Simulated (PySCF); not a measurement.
Static response to an electric field

Compound: C₅H₁₁BN₂O.
Numbering: `[BH3-:1][N+:2]#[C:3][CH2:4][C:5](=[O:6])[N:7]([CH3:8])[CH3:9]` (hydrogens: H10, H11, H12 on B1; H13, H14 on C4; H15, H16, H17 on C8; H18, H19, H20 on C9)

Structure used (PBE0-D3(BJ)/def2-SVP), in Å, numbered top down from 1:
```xyz
20
C5H11BN2O angstrom
B      3.1599    0.7752    1.2877
N      2.1853    0.5423    0.1315
C      1.4176    0.3808   -0.7112
C      0.3970    0.1551   -1.7122
C     -0.7251   -0.7963   -1.2392
O     -0.9378   -1.8014   -1.8813
N     -1.4128   -0.4387   -0.1242
C     -1.2038    0.7656    0.6464
C     -2.4022   -1.3591    0.3926
H      4.0176    1.5387    0.8670
H      2.4807    1.2712    2.1805
H      3.6042   -0.3244    1.5857
H      0.8423   -0.3299   -2.5918
H     -0.0120    1.1275   -2.0335
H     -0.7423    1.5606    0.0481
H     -0.5704    0.5904    1.5333
H     -2.1782    1.1456    0.9886
H     -2.4087   -2.2559   -0.2367
H     -3.4047   -0.9002    0.3798
H     -2.1596   -1.6400    1.4303
```

Level: PBE0/def2-SVPD (PySCF), static field, nuclei fixed, core orbitals frozen in the response. The polarisability tensor in these axes (au):

```
x   115.08  12.81  11.85
y    12.81  86.81  11.69
z    11.85  11.69 105.36
```

Problem. Diagonalise the tensor; give its mean and Δα, where Δα² is half the sum of the squared differences of the eigenvalues.

Solution. Principal values 79.66, 97.71 and 129.89 au; mean 102.42 au = 15.18 Å³ = 16.89 × 10⁻⁴⁰ C²·m²/J; Δα = 44.07 au (43 % of the mean).

Problem. What is the dipole moment, and where does it point?

Solution. (-5.44, 1.50, -1.93) D, 5.96 D in size, pointing from the negative to the positive side. Measured along this direction, the outermost atoms are H12 at the negative end and H19 at the positive end.

Problem. Find the Langevin capture rate constant for H3O+ (19.018 u) meeting this molecule (126.096 u), k = 2.342 × 10⁻⁹ cm³/s × √(α in Å³ / reduced mass in u).

Solution. The reduced mass is 16.53 u, so k = 2.24 × 10⁻⁹ cm³/s. The formula leaves out the permanent dipole, which adds to the capture rate.

Problem. In a dilute gas of rigid molecules at 400 K, how does the orientational term μ²/3kT compare with the electronic polarisability?

Solution. In Gaussian units μ²/3kT = 214.57 Å³ against 15.18 Å³, a ratio of 14.14; the Debye molar polarisation (4π/3)N_A(α + μ²/3kT) is 579.6 cm³/mol, leaving out the vibrational part.

Problem. What are the principal values of the traceless quadrupole moment, Θ = ½Σq(3rr − r²1), about the centre of nuclear charge?

Solution. -33.78, 10.24, 23.53 D·Å. The values depend on the origin, since the dipole doesn't vanish. The electronic extent ⟨r²⟩ about the same centre is 1513 bohr², a root-mean-square distance of 2.50 Å for the 68 electrons.

Problem. Form Σ f/ω² (atomic units) for the 10 lowest TDDFT singlets, given as eV and f, and set it beside the mean polarisability, which is this sum over all singlets: 5.47, 0.0126; 5.53, 0.0398; 5.68, 0.0099; 5.81, 0.0076; 5.99, 0.0323; 6.17, 0.0133; 6.51, 0.3100; 6.65, 0.0653; 6.69, 0.0092; 6.73, 0.0888.

Solution. They add up to 10.72 au, 10.5 % of the 102.42 au; the largest single term is 5.42 au, from the state at 6.51 eV. Terms in order: 0.31, 0.96, 0.23, 0.17, 0.67, 0.26, 5.42, 1.09, 0.15, 1.45 au. Higher excitations give the rest. The strengths listed sum to 0.589.

Isolated species at its PBE0-D3(BJ)/def2-SVP geometry (one conformer only).

Run time: the TDDFT PBE0/def2-SVPD run behind this (20 atoms in its input) took 4.5 min (wall time) on one thread of Intel Xeon Platinum 8581C, with a peak memory of 1.1 GiB. The host was shared, so the time is rough.
